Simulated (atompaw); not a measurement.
# neptunium: PAW (atompaw) pseudisation with PBEsol, scalar-relativistic reference atom.

* Element: Np (Z = 93)
* Generator: atompaw 4.2.0.5
* Type: PAW
* Functional: PBEsol
* Relativity: scalar-relativistic
* Frozen core: [Xe] 4f14 5d10
* Valence charge: 15
* Reference configuration: 5f4 6s2 6p6 6d1.5 7s1.5 7p0
* Partial waves: 6s (bound): rc 1.70 bohr; 7s (bound): rc 2.50 bohr; 6p (bound): rc 3.00 bohr; 7p (bound, empty): rc 3.00 bohr; 6d (bound): rc 3.00 bohr; 6d channel at 1.2 Ry: rc 3.00 bohr; 5f (bound): rc 3.00 bohr; 5f channel at 1.1 Ry: rc 3.00 bohr
* Local potential: troulliermartins scheme with l = 4 at 0 Ry, radius 2.50 bohr
* Core correction: smooth core density matched at 2.95 bohr
* Augmentation charge: sinc compensation charge, radius 2.35 bohr; PAW radius 3.00 bohr; waves and projectors: modrrkj vanderbiltortho

What the tests gave:

* Cutoffs needed: 15 Ry and 30 Ry (the cutoffs (Ry, on a coarse ladder) from which the occupation-weighted sum of valence levels, in a spherical-Bessel basis at the reference potential, stays within 10 and 1 mRy of its value at 400 Ry)
* Ghost test: ghost states, extra bound levels that the all-electron valence spectrum of the same l lacks: p at -46.2 eV, d at -19.1 eV; a true bound ghost makes a file unfit for plane-wave use (spherical-Bessel basis up to 400 Ry, 20 bohr box)
* Lowest eigenvalue of the overlap operator: 0.36 (s channel)
* Overlap eigenvalues printed by atompaw (projector basis): 0.184, 0.389, 5.39, 6.32, 25, 204, 2.86e+03, 4.69e+04
* Share of each valence orbital outside the PAW sphere: 6s 0 %, 7s 77 %, 6p 4 %, 7p 95 %, 6d 50 %, 5f 4 %

Generation and tests took about 27 s on one core of a shared server CPU.
